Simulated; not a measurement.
Rf4+, 100 electrons, occupied as [Rn] 5f13.5 6d0.5 (fractional occupations, a model configuration).

All-electron calculation, scalar-relativistic Kohn-Sham, PBE, spin-polarised, spherical densities, finite nucleus; open shells are filled with parallel spins first (spin-orbit coupling, left out, can overturn this in heavy ions); Fermi nuclear charge, rms radius 5.95 fm (estimated from 0.836 A^(1/3) + 0.57 fm). Program: a radial shooting solver on a logarithmic mesh with Libxc functionals.

Energy parts (eV):
| part | energy |
|---|---|
| total | -1046488.17 |
| kinetic | 1308850.06 |
| electron-nucleus | -2716792.77 |
| Hartree | 377544.04 |
| exchange-correlation | -16089.50 |

Orbitals (lengths in bohr, moments of r in powers of bohr; <r^-3> diverges for s and p1/2; r(90%) holds 90 % of the orbital's charge):
orbital	occ.	eigenvalue (eV)	<r^-3>	r(90%)	<r^4>
1s down	1	-157687.8	-	0.0211	9.865e-08
1s up	1	-157687.8	-	0.0211	9.865e-08
2s up	1	-31021.77	-	0.0742	0.00001262
2s down	1	-31021.75	-	0.0742	0.00001262
2p up	3	-24454.67	81660	0.0752	0.00001338
2p down	3	-24454.66	81660	0.0752	0.00001338
3s up	1	-8160.869	-	0.180	0.0004447
3s down	1	-8160.776	-	0.180	0.0004447
3p up	3	-6386.088	20810	0.194	0.0005948
3p down	3	-6385.987	20810	0.194	0.0005948
3d up	5	-5132.122	2028	0.183	0.0004697
3d down	5	-5132.036	2028	0.183	0.0004697
4s up	1	-2254.860	-	0.374	0.008481
4s down	1	-2254.794	-	0.374	0.008481
4p up	3	-1678.340	5831	0.414	0.01274
4p down	3	-1678.285	5831	0.414	0.01274
4d up	5	-1200.351	529.8	0.437	0.01556
4d down	5	-1200.288	529.8	0.437	0.01556
4f up	7	-729.7089	123.3	0.436	0.01511
4f down	7	-729.6145	123.3	0.436	0.01511
5s up	1	-566.2776	-	0.739	0.1323
5s down	1	-566.0024	-	0.739	0.1323
5p up	3	-379.0780	1558	0.850	0.2304
5p down	3	-378.7446	1558	0.850	0.2303
5d up	5	-211.9710	120.7	0.995	0.4280
5d down	5	-211.6048	120.7	0.995	0.4278
6s up	1	-118.4712	-	1.60	2.895
6s down	1	-118.0526	-	1.60	2.888
6p up	3	-73.4439	257.3	2.02	7.277
6p down	3	-72.9618	257.9	2.02	7.261
5f up	7	-59.3375	16.80	1.43	1.902
5f down	6.5	-58.9287	16.83	1.43	1.894
6d up	0.5	-37.2261	11.49	2.94	31.41
6d down	0	-36.6934	11.52	2.93	31.15

The highest occupied level is 6d up at -37.226 eV. Summed over all electrons, <r^2> = 43.87 bohr^2, which gives a Langevin (diamagnetic) susceptibility term of -34.7 x 10^-6 cm^3/mol. The density falls to 0.001 e/bohr^3 at r = 3.18 bohr.

The calculation behind this took 0.46 s of wall time on one thread (processor not recorded).
